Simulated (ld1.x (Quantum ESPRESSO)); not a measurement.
# Zn: excitation energies, all-electron against PAW

| Property | Result |
| --- | --- |
| Element | zinc |
| Generator | ld1.x (Quantum ESPRESSO) 7.5 |
| Type | PAW |
| Functional | PBE |
| Relativity | scalar-relativistic |
| Frozen core | [Ne] 3s2 |
| Valence charge | 18 |
| Reference configuration | 3p6 3d10 4s0 4p0 (charge +2) |
| Partial waves | 4s (bound, empty): rcut 2.00, rcutus 2.15 bohr; 4s channel at -0.7 Ry: rcut 2.00, rcutus 2.15 bohr; 3p (bound): rcut 1.05, rcutus 1.25 bohr; 4p (bound, empty): rcut 1.05, rcutus 1.25 bohr; 3d (bound): rcut 0.95, rcutus 1.30 bohr; 3d channel at 0.05 Ry: rcut 0.95, rcutus 1.30 bohr |
| Local potential | all-electron potential smoothed inside 1.00 bohr (lloc = -1) |
| Core correction | Bessel-smoothed model core inside 0.80 bohr |
| Augmentation charge | BG, radius 1.10 bohr |

Energies are relative to the spin-unpolarised reference configuration 3p6 3d10 4s0 4p0; without spin polarisation the order of configurations can differ from experiment. Not all tests gave a result: test run stopped at test 4 of 7 (negative rho). The frozen-core shift is the all-electron ΔE with the core orbitals held at their reference shape minus the fully relaxed ΔE.

Its overlap operator is not positive definite in a basis up to 400 Ry (lowest eigenvalue p -3.05), so the file is unfit for use: the generalised eigenproblem breaks down once the basis is large enough, and its test numbers describe a broken file.

```json
{"valence configuration": "3p6 3d10 4s2 4p0", "charge": "0", "ΔE all-electron (eV)": "-28.331", "error AE − PS (meV)": "+1387", "frozen-core shift (meV)": "-2.3"}
{"valence configuration": "3p6 3d10 4s1 4p0", "charge": "+1", "ΔE all-electron (eV)": "-18.443", "error AE − PS (meV)": "+550", "frozen-core shift (meV)": "-1.7"}
{"valence configuration": "3p6 3d9 4s0 4p0", "charge": "+3", "ΔE all-electron (eV)": "40.534", "error AE − PS (meV)": "+269", "frozen-core shift (meV)": "+21"}
```

Levels in the configuration 3p6 3d10 4s1 4p0:

| level | all-electron (eV) | pseudo (eV) |
| --- | --- | --- |
| 3p | -93.085 | -92.606 |
| 3d | -19.760 | -18.879 |
| 4s | -13.998 | -14.838 |

A variational frozen-core shift is positive and of second order in the change. This column holds negative values, so the frozen-core run of ld1.x carries numerical noise or an error of first order here, and the column gives no more than the rough size of the effect.

Note: ghost state, extra bound levels that the all-electron valence spectrum of the same l lacks: s at -362.7 eV (p not tested). A true bound ghost makes a file unfit for plane-wave use.

The run behind this took 5.7 s of wall time on one thread (processor not recorded).
